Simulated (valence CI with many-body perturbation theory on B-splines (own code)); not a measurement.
**Fm19+: calculated level list**

Calculated by valence CI with perturbative core correlation (CI+MBPT): three valence electrons over a frozen Dirac-Fock core [Xe] 4f14 5d10, radial functions for each j: 8 s, 8 p, 9 d, 9 f, 6 g, 3 h, 2 i, with the one-electron correlation potential Σ1 (screened to all orders), the two-electron term Σ2, the three-electron term Σ3, Breit, model QED; selected single and double excitations, second order for the rest, scaled by the run's own slope (own B-spline code, finite nucleus).

No measured levels were compared; by estimate terms of the open shell hold to a few per cent of their energy, and close levels can change places; configurations with another count of f electrons can be misplaced by thousands of cm⁻¹. Core correlation moves these levels by up to 16000 cm⁻¹, and in measured spectra 5 to 20 % of such shifts remained as error; rates that hang on mixing are uncertain with them.

Levels 1 to 45 of 71, with energies above the lowest level, (5f5/2 6s^2) J=5/2. "Leading %" is the weight of the configuration and term that name the level; weights of strongly mixed levels are sums over their largest components and can fall short. In the jj column 3d3/2^4 stands for four electrons in 3d with j = 3/2. Lifetimes count E1, E2, E3, M1 and M2 decay at the calculated energies, and are blank where another channel may lead or the interval is too uncertain; long ones can be off by a factor of two.

| No. | Configuration | Term | J | E (cm⁻¹) | Leading % | Leading jj | Lifetime |
| --- | --- | --- | --- | --- | --- | --- | --- |
| 1 | 5f6s² | ²F° | 5/2 | 0 | 99 | 5f5/2 6s^2 (99 %) |  |
| 2 | 5f6s² | ²F° | 7/2 | 26235 | 99 | 5f7/2 6s^2 (99 %) | 4.78 ms |
| 3 | 6s²6p | ²P° | 1/2 | 88246 | 99 | 6s^2 6p1/2 (99 %) | 5.60 ms |
| 4 | 5f²6s | ⁴H | 7/2 | 155840 | 88 | 5f5/2^2 6s (96 %) | 4.04 μs |
| 5 | 5f²6s | ⁴H | 9/2 | 162460 | 64 | 5f5/2^2 6s (88 %) | 1.02 μs |
| 6 | 5f²6s | ⁴F | 3/2 | 166290 | 83 | 5f5/2^2 6s (88 %) | 144 ns |
| 7 | 5f²6s | ⁴F | 5/2 | 171410 | 66 | 5f5/2^2 6s (81 %) | 213 ns |
| 8 | 5f²6s | ⁴H | 11/2 | 181860 | 92 | 5f5/2 5f7/2 6s (95 %) | 4.17 ms |
| 9 | 5f²6s | ²G | 9/2 | 185580 | 30 | 5f5/2 5f7/2 6s (92 %) | 171 ns |
| 10 | 5f²6s | ⁴F | 7/2 | 186040 | 86 | 5f5/2 5f7/2 6s (98 %) | 567 ns |
| 11 | 5f²6s | ²H | 9/2 | 193570 | 64 | 5f5/2 5f7/2 6s (92 %) | 492 ns |
| 12 | 5f²6s | ²F | 5/2 | 195580 | 43 | 5f5/2 5f7/2 6s (82 %) | 104 ns |
| 13 | 5f²6s | ²G | 7/2 | 196180 | 55 | 5f5/2 5f7/2 6s (90 %) | 146 ns |
| 14 | 5f²6s | ⁴H | 13/2 | 197090 | 84 | 5f5/2 5f7/2 6s (50 %) | 11.2 ms |
| 15 | 5f²6s | ⁴P | 1/2 | 198160 | 82 | 5f5/2^2 6s (79 %) | 629 ns |
| 16 | 5f²6s | ⁴P | 3/2 | 207350 | 63 | 5f5/2 5f7/2 6s (91 %) | 114 ns |
| 17 | 5f²6s | ⁴P | 5/2 | 207730 | 47 | 5f5/2 5f7/2 6s (99 %) | 468 ns |
| 18 | 5f²6s | ²H | 11/2 | 209580 | 50 | 5f5/2 5f7/2 6s (86 %) | 16.5 ms |
| 19 | 5f²6s | ²D | 3/2 | 214900 | 34 | 5f5/2 5f7/2 6s (79 %) | 51.3 ns |
| 20 | 5f²6s | ²G | 9/2 | 215600 | 50 | 5f7/2^2 6s (96 %) | 106 ns |
| 21 | 5f²6s | ²I | 13/2 | 222240 | 84 | 5f7/2^2 6s (50 %) | 3.28 ms |
| 22 | 5f²6s | ²F | 7/2 | 225580 | 69 | 5f7/2^2 6s (93 %) | 256 ns |
| 23 | 5f²6s | ²P | 1/2 | 225610 | 86 | 5f5/2 5f7/2 6s (88 %) | 354 ns |
| 24 | 5f²6s | ²I | 11/2 | 227000 | 52 | 5f7/2^2 6s (81 %) | 2.14 ms |
| 25 | 5f²6s | ²D | 5/2 | 232730 | 36 | 5f7/2^2 6s (76 %) | 81.0 ns |
| 26 | 5f6s6p | ⁴G | 5/2 | 236620 | 55 | 5f5/2 6s 6p1/2 (78 %) | 2.36 ns |
| 27 | 5f²6s | ²P | 3/2 | 243700 | 71 | 5f7/2^2 6s (76 %) | 6.96 ns |
| 28 | 5f6s6p | ⁴G | 7/2 | 252600 | 47 | 5f5/2 6s 6p1/2 (92 %) | 320 ps |
| 29 | 5f6s6p | ⁴F | 3/2 | 259160 | 52 | 5f5/2 6s 6p1/2 (92 %) | 334 ps |
| 30 | 5f6s6p | ²D | 5/2 | 260610 | 25 | 5f5/2 6s 6p1/2 (91 %) | 279 ps |
| 31 | 5f6s6p | ⁴D | 7/2 | 266830 | 41 | 5f7/2 6s 6p1/2 (95 %) | 1.68 ns |
| 32 | 5f²6s | ²S | 1/2 | 273120 | 80 | 5f7/2^2 6s (89 %) | 29.7 ns |
| 33 | 5f6s6p | ⁴G | 9/2 | 283690 | 35 | 5f7/2 6s 6p1/2 (97 %) | 305 ps |
| 34 | 5f6s6p | ²D | 5/2 | 288240 | 41 | 5f7/2 6s 6p1/2 (92 %) | 271 ps |
| 35 | 5f6s6p | ²G | 7/2 | 290490 | 51 | 5f7/2 6s 6p1/2 (96 %) | 233 ps |
| 36 | 5f³ | ⁴I° | 9/2 | 333180 | 72 | 5f5/2^3 (91 %) | 131 ns |
| 37 | 5f³ | ⁴F° | 3/2 | 350700 | 42 | 5f5/2^3 (90 %) | 15.9 ns |
| 38 | 5f³ | ⁴I° | 11/2 | 353840 | 91 | 5f5/2^2 5f7/2 (96 %) | 297 ns |
| 39 | 6s²6p | ²P° | 3/2 | 358040 | 99 | 6s^2 6p3/2 (99 %) | 160 ns |
| 40 | 6s6p² | ⁴P | 1/2 | 359060 | 55 | 6s 6p1/2^2 (95 %) | 150 ps |
| 41 | 5f³ | ⁴G° | 5/2 | 362410 | 49 | 5f5/2^3 (81 %) | 44.6 ns |
| 42 | 5f³ | ²G° | 9/2 | 365350 | 34 | 5f5/2^2 5f7/2 (90 %) | 50.9 ns |
| 43 | 5f³ | ⁴I° | 13/2 | 367590 | 71 | 5f5/2^2 5f7/2 (66 %) | 221 ns |
| 44 | 5f³ | ⁴S° | 3/2 | 370000 | 46 | 5f5/2^2 5f7/2 (94 %) | 25.0 ns |
| 45 | 5f³ | ⁴F° | 5/2 | 370880 | 61 | 5f5/2^2 5f7/2 (93 %) | 30.8 ns |

Where two levels of one J and parity lie close, their mixing, g and order are uncertain.

The ionisation energy to 6s² ¹S0 of the next ion comes out as 391.2 eV (NIST: 402 ± 20 eV (theoretical)). All 71 levels together are meant to be complete up to 424470 cm⁻¹.

The calculation behind this took 2.7 min of wall time on one thread of Intel Xeon at 2.3 GHz. The host was shared, so the time is rough.
